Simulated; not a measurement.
Born–Oppenheimer molecular dynamics of H$_{8}$NOPSi (12 atoms, charge 0, multiplicity 1). It starts at the highest image of a converged band. Of that band: Neighbouring images differ by up to 1.3 eV, so the band resolves the path poorly. A vibrational analysis at the climbing image gives one clearly imaginary mode, 294i cm⁻¹: a first-order saddle point.

Level of theory: RKS PBE0-D4/def2-SVP.

```yaml
ensemble: NVE (velocity Verlet)
time_step: 0.5 fs
steps_asked: 200
starting_velocities_drawn_for: 300 K
seed: 2939
```

Frames 5 fs apart, positions in Å, forces in eV/Å.

Velocities at 35 fs (Å/ps):

```
Si -4.54 -6.90 4.05
N -0.50 8.98 2.49
H -37.42 22.29 0.92
H -10.04 8.92 29.58
O 3.20 1.03 -0.36
H 23.21 -5.54 -16.81
P 3.35 -1.05 -3.89
H 13.98 1.17 -9.43
H -5.94 -3.84 4.07
H 2.09 13.03 -3.48
H 3.30 14.34 -14.21
H -9.37 33.12 -12.92
```

```xyz
12
Properties=species:S:1:pos:R:3:forces:R:3 time_fs=35 energy_less_start_eV=-0.165 T=433
Si -0.850 0.231 1.033 -0.20 -1.25 -1.66
N -0.132 -1.251 0.246 -1.74 0.04 0.39
H -1.788 -0.158 2.109 -0.05 0.23 0.26
H -1.591 0.899 -0.174 0.33 -0.48 0.90
O 0.313 1.233 1.614 0.04 -0.04 0.43
H 0.747 0.040 -0.960 -1.22 -6.67 3.08
P 0.972 1.093 -1.518 1.85 7.02 -4.35
H -0.876 -1.789 -0.261 0.83 0.65 0.44
H 0.360 -1.935 0.816 0.04 0.15 0.25
H 0.790 1.687 0.908 0.14 0.18 -0.10
H 0.042 0.915 -2.590 -0.02 0.07 0.19
H 2.073 0.622 -2.306 -0.01 0.12 0.17
12
Properties=species:S:1:pos:R:3:forces:R:3 time_fs=40 energy_less_start_eV=-0.541 T=719
Si -0.873 0.194 1.050 0.43 1.04 0.87
N -0.144 -1.209 0.266 0.06 -0.45 1.30
H -1.939 -0.030 2.122 0.84 -0.21 -0.13
H -1.621 0.899 0.025 -0.42 0.13 -0.86
O 0.329 1.237 1.613 -0.72 -0.89 0.22
H 0.797 -0.394 -0.886 0.21 2.26 -1.18
P 0.992 1.103 -1.547 -0.16 -1.43 0.47
H -0.772 -1.740 -0.300 -0.75 -0.36 -0.73
H 0.325 -1.905 0.846 0.16 0.20 0.22
H 0.781 1.735 0.914 -0.12 -0.17 -0.10
H 0.059 0.989 -2.627 -0.09 -0.09 0.18
H 2.073 0.786 -2.383 0.54 -0.03 -0.26
12
Properties=species:S:1:pos:R:3:forces:R:3 time_fs=45 energy_less_start_eV=-0.322 T=550
Si -0.893 0.166 1.071 0.47 3.02 0.24
N -0.162 -1.179 0.300 -0.56 -1.92 -0.24
H -1.921 0.050 2.128 0.33 -0.57 0.55
H -1.719 0.904 0.071 0.07 -0.24 -0.49
O 0.335 1.229 1.615 -0.96 -0.93 -0.11
H 0.869 -0.487 -0.995 0.29 2.91 -1.17
P 1.013 1.108 -1.576 0.93 -2.11 0.10
H -0.733 -1.695 -0.401 0.48 0.36 0.81
H 0.319 -1.836 0.920 -0.07 -0.04 -0.25
H 0.748 1.749 0.901 -0.21 -0.38 0.10
H 0.056 1.044 -2.624 -0.14 -0.15 -0.07
H 2.156 0.948 -2.487 -0.62 0.05 0.52
12
Properties=species:S:1:pos:R:3:forces:R:3 time_fs=50 energy_less_start_eV=-0.401 T=614
Si -0.909 0.162 1.094 -0.20 2.63 -0.46
N -0.185 -1.175 0.338 0.08 -0.12 0.48
H -1.818 0.008 2.248 0.10 -0.36 0.34
H -1.805 0.859 0.007 0.64 -0.59 0.57
O 0.325 1.206 1.617 -1.12 -0.79 0.27
H 1.000 -0.075 -1.332 0.00 -7.53 1.50
P 1.039 1.103 -1.605 -0.06 7.92 -1.84
H -0.654 -1.629 -0.417 -0.30 -0.60 -0.43
H 0.315 -1.790 0.957 0.27 -0.56 -0.05
H 0.688 1.702 0.879 0.26 0.13 -0.35
H 0.029 1.067 -2.624 0.18 0.00 0.14
H 2.136 1.112 -2.500 0.15 -0.13 -0.16
12
Properties=species:S:1:pos:R:3:forces:R:3 time_fs=55 energy_less_start_eV=-0.833 T=944
Si -0.926 0.178 1.115 0.00 -0.21 1.40
N -0.209 -1.180 0.379 0.23 -1.53 -0.13
H -1.684 -0.114 2.426 0.26 0.15 -0.77
H -1.772 0.702 0.039 -0.47 0.40 -0.26
O 0.301 1.175 1.619 -0.10 0.76 -0.53
H 1.163 -0.502 -1.541 -0.07 2.97 -0.20
P 1.065 1.128 -1.641 0.19 -2.87 0.54
H -0.602 -1.647 -0.442 0.07 0.17 0.45
H 0.343 -1.832 0.951 -0.30 0.32 -0.41
H 0.658 1.643 0.835 0.07 -0.31 0.55
H 0.030 1.087 -2.608 -0.04 0.04 -0.26
H 2.139 1.259 -2.547 0.16 0.10 -0.39
12
Properties=species:S:1:pos:R:3:forces:R:3 time_fs=60 energy_less_start_eV=-0.590 T=757
Si -0.944 0.194 1.146 0.04 -2.20 0.10
N -0.231 -1.205 0.419 -0.44 -0.16 -0.72
H -1.510 -0.207 2.462 -0.54 0.27 -0.04
H -1.826 0.618 0.037 -0.38 0.48 0.10
O 0.274 1.152 1.619 0.40 1.30 0.44
H 1.312 -0.534 -1.752 -0.36 3.22 0.14
P 1.093 1.141 -1.676 1.14 -3.03 -0.83
H -0.558 -1.658 -0.425 -0.24 0.21 -0.07
H 0.350 -1.856 0.903 0.47 -0.28 0.62
H 0.678 1.556 0.849 0.55 0.27 -0.27
H 0.031 1.117 -2.636 0.13 0.03 0.00
H 2.161 1.420 -2.660 -0.76 -0.11 0.53
12
Properties=species:S:1:pos:R:3:forces:R:3 time_fs=65 energy_less_start_eV=-0.410 T=622
Si -0.961 0.192 1.177 -0.42 -2.27 -1.30
N -0.256 -1.236 0.451 0.25 -0.14 0.12
H -1.453 -0.241 2.485 -0.78 0.24 0.41
H -1.957 0.640 0.064 0.53 -0.02 0.94
O 0.255 1.150 1.620 1.25 1.84 -0.15
H 1.414 -0.016 -1.950 1.70 -7.50 -1.19
P 1.127 1.138 -1.715 -2.00 7.01 1.24
H -0.567 -1.633 -0.421 -0.14 -0.09 -0.20
H 0.395 -1.875 0.932 -0.55 0.60 -0.24
H 0.779 1.491 0.868 -0.20 -0.16 0.39
H 0.056 1.156 -2.667 -0.01 0.03 0.22
H 2.048 1.572 -2.685 0.37 0.47 -0.25
12
Properties=species:S:1:pos:R:3:forces:R:3 time_fs=70 energy_less_start_eV=-0.853 T=960
Si -0.981 0.170 1.201 0.67 -1.90 1.05
N -0.282 -1.267 0.479 -1.38 1.16 -0.98
H -1.560 -0.211 2.569 0.01 0.41 -0.65
H -1.998 0.673 0.272 -0.27 0.22 -0.35
O 0.251 1.173 1.622 0.16 0.71 0.29
H 1.696 -0.319 -2.263 -1.06 2.54 0.93
P 1.155 1.158 -1.751 1.46 -2.39 -1.14
H -0.597 -1.612 -0.432 0.34 -0.04 0.60
H 0.388 -1.827 0.958 0.46 -0.53 0.22
H 0.876 1.410 0.929 -0.04 -0.02 -0.18
H 0.071 1.196 -2.659 -0.35 -0.18 -0.06
H 1.981 1.811 -2.733 0.00 0.02 0.28
12
Properties=species:S:1:pos:R:3:forces:R:3 time_fs=75 energy_less_start_eV=-0.752 T=883
Si -0.996 0.134 1.231 0.87 0.45 0.76
N -0.323 -1.282 0.501 0.25 0.37 0.94
H -1.677 -0.101 2.540 0.20 -0.13 0.06
H -2.078 0.748 0.422 0.08 -0.11 -0.58
O 0.251 1.207 1.627 -0.62 -0.39 0.05
H 1.802 -0.270 -2.418 -1.13 2.67 0.98
P 1.190 1.168 -1.794 1.24 -1.80 -1.78
H -0.585 -1.629 -0.392 -0.17 -0.40 -0.70
H 0.402 -1.827 0.980 -0.49 0.28 -0.39
H 0.944 1.322 0.967 -0.16 -0.05 -0.19
H 0.027 1.197 -2.650 0.24 -0.20 0.25
H 1.922 2.054 -2.726 -0.32 -0.69 0.58
12
Properties=species:S:1:pos:R:3:forces:R:3 time_fs=80 energy_less_start_eV=-0.375 T=596
Si -1.003 0.102 1.268 0.00 2.64 -0.20
N -0.367 -1.290 0.527 -0.16 -0.74 -1.09
H -1.754 -0.016 2.524 0.18 -0.46 0.60
H -2.134 0.791 0.444 0.88 -0.70 -0.11
O 0.242 1.236 1.632 -0.57 -1.19 -0.45
H 1.728 0.231 -2.430 3.25 -5.97 -3.85
P 1.232 1.169 -1.845 -3.60 5.49 4.36
H -0.581 -1.690 -0.397 -0.08 0.54 0.74
H 0.375 -1.815 0.959 0.23 -0.15 0.26
H 0.963 1.217 0.975 -0.52 0.07 0.17
H 0.018 1.156 -2.592 -0.01 -0.02 0.06
H 1.811 2.175 -2.612 0.39 0.48 -0.48
12
Properties=species:S:1:pos:R:3:forces:R:3 time_fs=85 energy_less_start_eV=-0.739 T=872
Si -1.010 0.089 1.304 0.16 1.86 0.88
N -0.409 -1.308 0.545 0.81 -0.26 1.03
H -1.775 -0.030 2.617 0.58 -0.29 -0.31
H -2.019 0.695 0.419 -0.26 -0.02 -0.55
O 0.223 1.248 1.633 -1.15 -1.30 0.12
H 2.012 0.093 -2.882 -1.38 2.00 1.67
P 1.261 1.188 -1.881 1.78 -1.74 -1.26
H -0.618 -1.683 -0.350 -0.42 -0.10 -0.84
H 0.361 -1.814 0.973 -0.11 -0.04 -0.02
H 0.912 1.133 0.979 0.38 0.16 -0.40
H 0.007 1.108 -2.527 -0.16 0.08 -0.30
H 1.756 2.355 -2.571 -0.25 -0.36 -0.02
12
Properties=species:S:1:pos:R:3:forces:R:3 time_fs=90 energy_less_start_eV=-0.712 T=851
Si -1.016 0.093 1.346 0.12 0.53 -0.60
N -0.442 -1.333 0.572 0.41 -0.22 0.16
H -1.679 -0.111 2.664 0.03 -0.01 -0.02
H -1.942 0.580 0.285 -0.38 0.16 0.13
O 0.191 1.240 1.633 0.20 -0.90 -0.50
H 2.082 0.243 -3.074 -1.51 1.81 2.01
P 1.299 1.200 -1.921 1.25 -1.29 -2.05
H -0.718 -1.650 -0.365 0.26 0.26 0.69
H 0.341 -1.838 0.986 -0.27 -0.19 -0.36
H 0.880 1.095 0.951 -0.35 0.38 0.38
H -0.019 1.079 -2.515 0.53 0.12 0.02
H 1.661 2.470 -2.549 -0.29 -0.67 0.12
```

Of the whole run (100 fs, mean temperature of the second half 892 K): The conserved energy stayed within 0.68 meV per atom of its start (net change 0.049 meV per atom), so the integration is sound. The kinetic energy rose, since the run started high on the potential surface and went downhill. It ends in pieces (H3P + H5NOSi), so much of that is their flight and rotation, not heat. A run of 0.1 ps of so small a system gives no equilibrium averages. The orbitals stay closed-shell, which can raise the energy where a bond breaks towards radicals; this wasn't checked here.

Time of the run: 7.8 min on 2 threads of Intel(R) Xeon(R) 6975P-C (Granite Rapids) (shared host), peak memory 0.24 GiB.
